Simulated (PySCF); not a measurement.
Screening by computed properties: pick the candidate that meets the target.

All species are isolated and taken at one optimised geometry, non-relativistic unless stated. Electronic properties by PySCF.

The conformers computed, where there is a choice (atom-mapped SMILES and torsion angles):
- `[SH:1][SH:2]`: H–S1–S2–H 96°
- `[SiH3:1][CH2:2][C:3]1=[C:4]([S:5][SiH3:6])[SiH2:7][CH2:8]1`: Si1–C2–C3–C4 95°, C3–C4–S5–Si6 164°
- `[CH2:1]=[CH:2][n:3]1[n:4][n:5][c:6]([C:7]([CH3:8])=[O:9])[c:10]1[SiH3:11]`: C1–C2–N3–N4 0°, N5–C6–C7–C8 0°
- `[CH2:1]=[N:2][OH:3]`: H–O3–N2–C1 180°
- `[CH3:1][S@@:2](=[O:3])[C@H:4]1[CH2:5][C@H:6]([O:7][SiH3:8])[S:9]1`: C1–S2–C4–C5 -158°, C5–C6–O7–Si8 -165°

(1) Wanted: smallest rotational constant below 4 GHz (GFN2-xTB) and HOMO energy below -7 eV (PBE0/pcSseg-1), at GFN2-xTB geometries. Which candidate meets both?
A. `SS` (H2S2)
B. `C=Cn1nnc(C(C)=O)c1[SiH3]` (C6H9N3OSi)
C. `C=NO` (CH3NO)
D. `[SiH3]CC1=C(S[SiH3])[SiH2]C1` (C4H12SSi3)
E. `CC1=CC(C)=C(C)P1[SiH3]` (C7H13PSi)

(2) Wanted: HOMO–LUMO gap between 6 eV and 6.3 eV (PBE0/pcSseg-1) and dipole moment above 1.2 D (PBE0/pcSseg-1), at GFN2-xTB geometries. Which candidate meets both?
A. `C=NO` (CH3NO)
B. `C[S@@](=O)[C@H]1C[C@H](O[SiH3])S1` (C4H10O2S2Si)
C. `[SiH2]1C(S[SiH3])=C(C1)C[SiH3]` (C4H12SSi3)
D. `SS` (H2S2)
E. `Cc1cc(C)p([SiH3])c1C` (C7H13PSi)

Answers

(1) B. Computed values:
| species | smallest rotational constant | HOMO energy |
| --- | --- | --- |
| [SiH3]CC1=C(S[SiH3])[SiH2]C1 (C4H12SSi3) | 0.467 GHz | -6.14 eV |
| C=Cn1nnc(C(C)=O)c1[SiH3] (C6H9N3OSi) | 0.522 GHz | -7.60 eV |
| CC1=CC(C)=C(C)P1[SiH3] (C7H13PSi) | 0.749 GHz | -6.03 eV |
| SS (H2S2) | 7.042 GHz | -7.50 eV |
| C=NO (CH3NO) | 9.982 GHz | -7.85 eV |

(2) B. Computed values:
```
                                        species  HOMO–LUMO gap  dipole moment
                Cc1cc(C)p([SiH3])c1C (C7H13PSi)        5.24 eV         1.11 D
     [SiH2]1C(S[SiH3])=C(C1)C[SiH3] (C4H12SSi3)        5.91 eV         1.31 D
C[S@@](=O)[C@H]1C[C@H](O[SiH3])S1 (C4H10O2S2Si)        6.03 eV         2.41 D
                                      SS (H2S2)        6.62 eV         1.53 D
                                   C=NO (CH3NO)        7.79 eV         0.22 D
```

Run times: 6 timed runs behind this (PBE0/pcSseg-1 NMR shielding; inputs of 4 to 22 atoms) needed 2.4 s to 3 min of wall time each (median 70 s), on one thread of various Arm Neoverse and Intel Xeon processors (where recorded). Some hosts were shared with other jobs, which can slow a run.
